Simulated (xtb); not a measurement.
xtb input (GFN2-xTB):

```bash
xtb mol.xyz --gfn 2 --ohess tight --chrg 0 --uhf 1
```
mol.xyz:
```
7

C      1.15268409    -0.07793649    -0.45643667
N      0.62406932    -1.26170494    -0.48055249
C     -0.71082374    -1.19788886    -0.06317762
C     -1.09717481     0.02106668     0.35767041
S      0.13121428     1.19834980     0.20514305
H     -1.26111964    -2.17338697    -0.04238364
H     -2.06402969     0.28873183     0.76259791
```

End of the output:

```
optimized geometry written to: xtbopt.xyz

           -------------------------------------------------
          | TOTAL ENERGY              -13.489179159380 Eh   |
          | TOTAL ENTHALPY            -13.442899191716 Eh   |
          | TOTAL FREE ENERGY         -13.475035708240 Eh   |
          | GRADIENT NORM               0.000234746169 Eh/α |
          | HOMO-LUMO GAP               2.962645403085 eV   |
           -------------------------------------------------

------------------------------------------------------------------------
------------------------------------------------------------------------
 total:
 SCF:
 ANC optimizer:
 analytical hessian:
```
